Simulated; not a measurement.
Reactions of C$_{2}$H$_{7}$BSn (`B[C](=C)[SnH3]`).

Computed with an electronic-structure code on PBE0-D4/def2-TZVP structures; ΔE is electronic, products minus reactants. CCSD(T)/CBS is the MP2 limit (def2-TZVPP, def2-QZVPP) plus CCSD(T) − MP2 in def2-TZVPP, frozen cores. This one scheme is used for every species. Functionals use def2-TZVPP. B3LYP here is the variant with VWN-RPA as its local correlation; programs differ in this. Elements past krypton have def2 core potentials. For Se, Sn outer-core shells are correlated without core-valence functions, which leaves a few kJ/mol of doubt a bond. Scalar relativity is left out up to krypton. One conformer a species, not always the lowest.

| reaction | CCSD(T)/CBS(def2) (kJ/mol) |
| --- | --- |
| `B[C](=C)[SnH3]` + H–F → `[F][SnH3]` + `BC=C` | -67 |
| `B[C](=C)[SnH3]` + `OCS` → `SC[O][SnH3]` + `BC=C` | -55 |
| `B[C](=C)[SnH3]` + `[AlH2][SiH3]` → `[BH2][AlH][SiH3]` + `C=[CH][SnH3]` | ? |
| `B[C](=C)[SnH3]` + `N=C(F)S` → `B/N=C(/F)S` + `C=[CH][SnH3]` | -85 |
| `B[C](=C)[SnH3]` + `Cl[SiH2][SeH]` → `B[Se][SiH2]Cl` + `C=[CH][SnH3]` | -68 |
| `B[C](=C)[SnH3]` + `CC=N` → `BN=CC` + `C=[CH][SnH3]` | -93 |
| `B[C](=C)[SnH3]` + `Cl[SiH](Cl)Cl` → `Cl[Si](Cl)(Cl)[SnH3]` + `BC=C` | ? |
| `B[C](=C)[SnH3]` + H₂S → `BC(=C)S` + `[SnH4]` | 22 |
| `B[C](=C)[SnH3]` + `CCN` → `CC[NH][SnH3]` + `BC=C` | ? |
| `B[C](=C)[SnH3]` + `C1N[SiH2]1` → `BC(=C)N1C[SiH2]1` + `[SnH4]` | 16 |

(1) Fill in the missing values. (Estimate.)

Largest T1 diagnostic: 0.015, for `BN=CC`.

## Answers

(1) The calculation gave: `B[C](=C)[SnH3]` + `[AlH2][SiH3]` → `[BH2][AlH][SiH3]` + `C=[CH][SnH3]`: +50.9 kJ/mol; `B[C](=C)[SnH3]` + `Cl[SiH](Cl)Cl` → `Cl[Si](Cl)(Cl)[SnH3]` + `BC=C`: -43.2 kJ/mol; `B[C](=C)[SnH3]` + `CCN` → `CC[NH][SnH3]` + `BC=C`: -8.7 kJ/mol.

Wall times of runs on species here (2 to 14 atoms): PBE0-D4/def2-TZVPP single point (24 runs), 0.15 to 12 s each; PBE0-D4/def2-TZVP relaxation (24 runs), 0.6 to 81 s each; MP2/def2-QZVPP single point (19 runs), 3.6 to 44 s each; PBE0-D4/def2-TZVP vibrational analysis (20 runs), 1.2 s to 6.9 min each. They ran on 2 to 4 threads of various AMD EPYC, Arm Neoverse and Intel Xeon processors (where recorded). Some hosts were shared with other jobs. The program was a development build.
